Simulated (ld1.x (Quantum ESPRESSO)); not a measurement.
neptunium: TM pseudisation with PBE, scalar-relativistic reference atom.

ld1.x (Quantum ESPRESSO) 7.5 was run on this input:

```
&input
   title='Np', zed=93., rel=1, dft='PBE', iswitch=3,
   config='[Rn] 5f4 6d2 7s1 7p0',
   nld=4, rlderiv=2.95, eminld=-10.0, emaxld=5.0, deld=0.04
 /
 &inputp
   pseudotype=2, tm=.true., lloc=0,
   nlcc=.true., new_core_ps=.true.,
   file_pseudopw='Np.UPF', file_wfcaegen='ae.wfc', file_wfcncgen='nc.wfc', file_beta='beta', file_chi='chi'
 /
4
6P  2  1   6.00   0.00  2.70  2.70  0.0
5D  3  2  10.00   0.00  1.35  1.35  0.0
5F  4  3   4.00   0.00  1.05  1.05  0.0
6S  1  0   2.00   0.00  2.35  2.35  0.0
 &test
   configts(1)='5d10 5f4 6s2 6p6 6d2 7s1 7p0'
 /
```

Command:

```bash
ld1.x < Np.in > Np.out
```

Output (shortened: banner, matrices, multipoles, cross overlaps and the repeated all-electron block are left out):

```
[... start of the log left out ...]
       r > 0.62 : true rho core
      Core charge pseudized with two Bessel functions
      Integrated core pseudo-charge :  29.15

      Wfc   6P  rcut= 2.698  Using Troullier-Martins method

      Wfc   5D  rcut= 1.340  Using Troullier-Martins method

      Wfc   5F  rcut= 1.043  Using Troullier-Martins method

     ------------------- End of pseudopotential generation -------------------

     Computing logarithmic derivative in   2.96290

       Warning: n=3, l=2 expected 0 nodes, found 1
       Setting wfc to zero for this iteration
       (This warning will only be printed once per wavefunction)

       Warning: n=4, l=3 expected 0 nodes, found 1
       Setting wfc to zero for this iteration
       (This warning will only be printed once per wavefunction)

       Warning: n=2, l=0 expected 1 nodes, found 0
       Setting wfc to zero for this iteration
       (This warning will only be printed once per wavefunction)

       Warning: n=2, l=1 expected 0 nodes, found 1
       Setting wfc to zero for this iteration
       (This warning will only be printed once per wavefunction)

 %%%%%%%%%%%%%%%%%%%%%%%%%%%%%%%%%%%%%%%%%%%%%%%%%%%%%%%%%%%%%%%%%%%%%%%%%%%%%%
     Error in routine run_pseudo (1):
     Errors in PS-KS equation
 %%%%%%%%%%%%%%%%%%%%%%%%%%%%%%%%%%%%%%%%%%%%%%%%%%%%%%%%%%%%%%%%%%%%%%%%%%%%%%

     stopping ...
```

The run stopped because the pseudo-atom solver did not find the valence states with the expected number of nodes, which is the usual sign of a ghost state.

The run took about 1 s on one core of a shared server CPU.
